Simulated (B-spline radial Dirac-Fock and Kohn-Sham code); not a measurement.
## Magnetic form factor of the 3d shell of Bk⁷⁵⁺

System: Bk⁷⁵⁺, configuration 1s2 2s2 2p6 3s2 3p6 3d4.

Method: relativistic Hartree-Fock (Dirac-Fock) wave functions, averaged over the configuration. Computed with a radial finite-basis atomic code. ⟨j_K⟩ is the integral of the 3d radial density with the spherical Bessel function j_K(4πsr), s = sin θ/λ.

| s (Å⁻¹) | ⟨j0⟩ | ⟨j2⟩ | ⟨j4⟩ |
| --- | --- | --- | --- |
| 0 | 1.0000 | 0.0000 | 0.0000 |
| 0.07 | 0.9994 | 0.0002 | 0.0000 |
| 0.08 | 0.9992 | 0.0003 | 0.0000 |
| 0.1 | 0.9988 | 0.0005 | 0.0000 |
| 0.12 | 0.9982 | 0.0007 | 0.0000 |
| 0.15 | 0.9972 | 0.0011 | 0.0000 |
| 0.18 | 0.9960 | 0.0016 | 0.0000 |
| 0.21 | 0.9945 | 0.0022 | 0.0000 |
| 0.26 | 0.9916 | 0.0033 | 0.0000 |
| 0.31 | 0.9881 | 0.0047 | 0.0000 |
| 0.37 | 0.9831 | 0.0067 | 0.0000 |
| 0.45 | 0.9751 | 0.0099 | 0.0000 |
| 0.54 | 0.9643 | 0.0142 | 0.0001 |
| 0.65 | 0.9487 | 0.0203 | 0.0002 |
| 0.79 | 0.9252 | 0.0294 | 0.0004 |
| 0.95 | 0.8937 | 0.0415 | 0.0007 |
| 1.14 | 0.8506 | 0.0577 | 0.0015 |
| 1.38 | 0.7888 | 0.0802 | 0.0031 |

Radial moments of the shell: ⟨r²⟩ = 0.01690, ⟨r⁴⟩ = 0.0004772, ⟨r⁶⟩ = 2.026e-05 in powers of bohr.
